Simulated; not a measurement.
The numbers below are computed, except where a source is named.
Species: N6+. Configuration: 1s1 (the NIST ground configuration).

Code: a radial shooting solver on a logarithmic mesh with Libxc functionals. Model: scalar-relativistic Kohn-Sham, r2SCAN, spin-unpolarised, spherical densities, finite nucleus; meta-GGA in the generalised Kohn-Sham scheme; Fermi nuclear charge, rms radius 2.5582 fm; without spin polarisation the odd electron is poorly described.

Energy parts (hartree):
total: -24.08031
kinetic: 24.09256
electron-nucleus: -48.60593
Hartree: 2.16487
exchange-correlation: -1.73181

Orbitals (lengths in bohr, moments of r in powers of bohr; r(max) is where P^2 peaks):
| orbital | occ. | eigenvalue (hartree) | <r> | r(max) | <r^4> |
|---|---|---|---|---|---|
| 1s | 1 | -22.50087 | 0.2168 | 0.1436 | 0.009954 |

The highest occupied level is 1s at -612.28 eV. The electron density at the nucleus is 109.6 e/bohr^3 (large components only). The density falls to 0.001 e/bohr^3 at r = 0.84 bohr. Summed over all electrons, <r^2> = 0.06282 bohr^2, which gives a Langevin (diamagnetic) susceptibility term of -0.0498 x 10^-6 cm^3/mol. For comparison, the ionisation energy in NIST's Atomic Spectra Database is 667.05 eV (theoretical). In exact Kohn-Sham theory the highest level is minus the ionisation energy, but local and semilocal functionals leave it too shallow, through self-interaction and a potential that decays too fast; potentials with the right tail come closer.

The run behind this took 0.04 s of wall time on one thread of Arm Neoverse N1. The host was shared with other jobs, which can slow a run.
